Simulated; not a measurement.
Consider the cleavage of the Ge–Si bond: `F[Si](Cl)(Cl)[GeH3]` + `NCS` → `SC[NH][GeH3]` + `F[SiH](Cl)Cl`.

Isolated molecules relaxed with PBE0-D4/def2-TZVP; ΔE leaves out vibrations. CCSD(T)/CBS adds triple-zeta CCSD(T) − MP2 to the extrapolated MP2 energy (def2 sets, frozen cores). DFT in def2-TZVPP. B3LYP here is the variant with VWN-RPA as its local correlation; programs differ in this. For Ge outer-core shells are correlated without core-valence functions, which leaves a few kJ/mol of doubt a bond. Scalar relativity is left out up to krypton. Each species was taken in one conformer, which may not be the lowest.

```json
{"level": "PBE-D4", "ΔE (kJ/mol)": "15.0", "difference from CCSD(T)/CBS": "14.0"}
{"level": "r2SCAN-D4", "ΔE (kJ/mol)": "5.7", "difference from CCSD(T)/CBS": "4.7"}
{"level": "PBE0-D4", "ΔE (kJ/mol)": "12.5", "difference from CCSD(T)/CBS": "11.5"}
{"level": "B3LYP-D4", "ΔE (kJ/mol)": "4.7", "difference from CCSD(T)/CBS": "3.7"}
{"level": "ωB97M-V", "ΔE (kJ/mol)": "3.5", "difference from CCSD(T)/CBS": "2.5"}
{"level": "r2SCAN", "ΔE (kJ/mol)": "5.9", "difference from CCSD(T)/CBS": "4.9"}
{"level": "B3LYP", "ΔE (kJ/mol)": "5.0", "difference from CCSD(T)/CBS": "4.0"}
{"level": "MP2/def2-TZVPP", "ΔE (kJ/mol)": "-8.0", "difference from CCSD(T)/CBS": "-9.0"}
{"level": "SCS-MP2/def2-TZVPP", "ΔE (kJ/mol)": "-10.3", "difference from CCSD(T)/CBS": "-11.3"}
{"level": "CCSD(T)/def2-TZVPP", "ΔE (kJ/mol)": "-3.4", "difference from CCSD(T)/CBS": "-4.4"}
{"level": "HF/def2-QZVPP", "ΔE (kJ/mol)": "-9.6", "difference from CCSD(T)/CBS": "-10.6"}
{"level": "MP2/def2-QZVPP", "ΔE (kJ/mol)": "-5.7", "difference from CCSD(T)/CBS": "-6.7"}
{"level": "SCS-MP2/def2-QZVPP", "ΔE (kJ/mol)": "-8.3", "difference from CCSD(T)/CBS": "-9.3"}
{"level": "HF/CBS(def2)", "ΔE (kJ/mol)": "-9.7", "difference from CCSD(T)/CBS": "-10.7"}
{"level": "MP2/CBS(def2)", "ΔE (kJ/mol)": "-3.7", "difference from CCSD(T)/CBS": "-4.7"}
{"level": "CCSD/CBS(def2)", "ΔE (kJ/mol)": "1.3", "difference from CCSD(T)/CBS": "0.3"}
{"level": "CCSD(T)/CBS", "ΔE (kJ/mol)": "1.0", "difference from CCSD(T)/CBS": "0"}
```

Largest T1 diagnostic among the species: 0.011.

CCSD(T)/CBS has its own doubt, a few kJ/mol and more with outer-core shells, so smaller differences from it don't rank the levels.

Wall-clock times of runs on species here (5 to 11 atoms): PBE-D4/def2-TZVPP single point (4 runs), 1.4 to 2.5 s each; B3LYP-D4/def2-TZVPP single point (4 runs), 2.4 to 6 s each; B97M-V/def2-TZVPP single point (3 runs), 3.8 to 9 s each; wB97M-V/def2-TZVPP single point (4 runs), 6 to 14 s each; PBE0-D4/def2-TZVP relaxation (4 runs), 12 to 33 s each; CCSD(T)/def2-TZVPP single point (4 runs), 21 s to 3.1 min each. They ran on 2 to 4 threads of Arm Neoverse V2 (where recorded). Some hosts were shared, and the program was a development build.
